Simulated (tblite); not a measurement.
Input of a run (GFN2-xTB geometry optimisation, gas phase (tblite 0.8.0)), started from a force field or distance geometry:
```
{"job": {"kind": "relax", "xc": "GFN2-xTB", "basis": "xTB"}, "charge": 0, "multiplicity": 2}
F      1.468100     1.302600    -1.195200
C      1.664400     0.721400    -0.002700
F      2.779600    -0.065800    -0.096900
F      1.954900     1.707300     0.883900
C      0.435500    -0.104000     0.467200
C      0.129000    -1.270900    -0.448700
C     -1.132700    -1.277900    -0.681300
C     -1.927200    -0.240200    -0.061000
N     -0.892600     0.655600     0.510500
H      0.621400    -0.484500     1.475200
H      0.829600    -2.054900    -0.707000
H     -2.561800     0.293500    -0.779600
H     -2.571200    -0.631500     0.748500
H     -0.797800     1.448800    -0.135000
```

Output (eV, eV/Å):
```
step      E/eV     max force
  0    -822.99878    1.991
  1    -823.07225    1.844
  2    -823.12106    0.551
  3    -823.14614    0.399
  4    -823.16595    0.484
  5    -823.18099    0.309
  6    -823.19175    0.264
  7    -823.19810    0.211
  8    -823.20191    0.161
  9    -823.20433    0.122
 10    -823.20619    0.103
 11    -823.20768    0.098
 12    -823.20883    0.081
 13    -823.20970    0.080
 14    -823.21037    0.072
 15    -823.21093    0.065
 16    -823.21147    0.068
 17    -823.21213    0.069
 18    -823.21288    0.068
 19    -823.21347    0.055
 20    -823.21377    0.034
 21    -823.21392    0.029
 22    -823.21410    0.033
 23    -823.21437    0.056
 24    -823.21470    0.059
 25    -823.21504    0.060
 26    -823.21536    0.054
 27    -823.21574    0.058
 28    -823.21622    0.074
 29    -823.21677    0.081
 30    -823.21733    0.069
 31    -823.21796    0.071
 32    -823.21879    0.099
 33    -823.21988    0.118
 34    -823.22101    0.100
 35    -823.22201    0.103
 36    -823.22304    0.094
 37    -823.22415    0.116
 38    -823.22519    0.107
 39    -823.22600    0.073
 40    -823.22635    0.178
 41    -823.22699    0.064
 42    -823.22749    0.064
 43    -823.22876    0.056
 44    -823.22941    0.058
 45    -823.23039    0.061
 46    -823.23103    0.079
 47    -823.23164    0.136
 48    -823.23236    0.064
 49    -823.23317    0.071
 50    -823.23371    0.124
 51    -823.23417    0.084
 52    -823.23455    0.048
 53    -823.23484    0.047
 54    -823.23499    0.041
 55    -823.23516    0.043
 56    -823.23543    0.046
 57    -823.23587    0.045
 58    -823.23648    0.054
 59    -823.23720    0.058
 60    -823.23783    0.057
 61    -823.23824    0.060
 62    -823.23848    0.035
 63    -823.23865    0.033
 64    -823.23880    0.034
 65    -823.23896    0.030
 66    -823.23906    0.028
 67    -823.23924    0.034
 68    -823.23944    0.038
 69    -823.23968    0.033
 70    -823.23990    0.035
 71    -823.24017    0.042
 72    -823.24051    0.047
 73    -823.24091    0.057
 74    -823.24128    0.091
 75    -823.24163    0.050
 76    -823.24195    0.037
 77    -823.24221    0.035
 78    -823.24242    0.038
 79    -823.24265    0.035
 80    -823.24282    0.031
 81    -823.24294    0.021
 82    -823.24303    0.023
 83    -823.24309    0.022
 84    -823.24316    0.022
 85    -823.24323    0.024
 86    -823.24330    0.020
 87    -823.24335    0.015
 88    -823.24337    0.011
 89    -823.24339    0.010
 90    -823.24340    0.009
```

Summarise the run.

The energy falls by 0.245 eV over 90 L-BFGS steps, the largest force on an atom goes from 1.99 to 0.009 eV/Å, and the atoms move by 0.395 Å rms after alignment. The bond that changes most is C5–N9 (ends: carbon bonded to 2 C, N and H; nitrogen bonded to 2 C and H), which shortens by 0.071 Å. Bonds longer at the end by more than 0.005 Å: 4 of 14; shorter: 8. Among the angles that change most is C8–N9–H14, from 106.8° to 113.7°. Among the dihedrals that turn most is H10–C5–N9–H14, from 145° to 97°. The energy never rose by more than 1e-5 eV on the way. The first step brought 30 % of the lowering.

What are the final bond lengths?

F1–C2 1.340 Å, C2–F3 1.338 Å, C2–F4 1.346 Å, C2–C5 1.533 Å, C5–C6 1.524 Å, C6=C7 1.307 Å, C7–C8 1.476 Å, C8–N9 1.474 Å, C5–N9 1.459 Å, C5–H10 1.099 Å, C6–H11 1.071 Å, C8–H12 1.096 Å, C8–H13 1.094 Å, N9–H14 1.013 Å. Numbering counts from 1 in the input's order; the species is `FC(F)(F)[C@@H]1C=[C]CN1` [radical].

The run took 0.56 s on an Arm Neoverse V1 with one thread, no GPU, shared host.

Its GFN2-xTB frequencies are all real (lowest 50 cm⁻¹).

All values are computed, not measured.
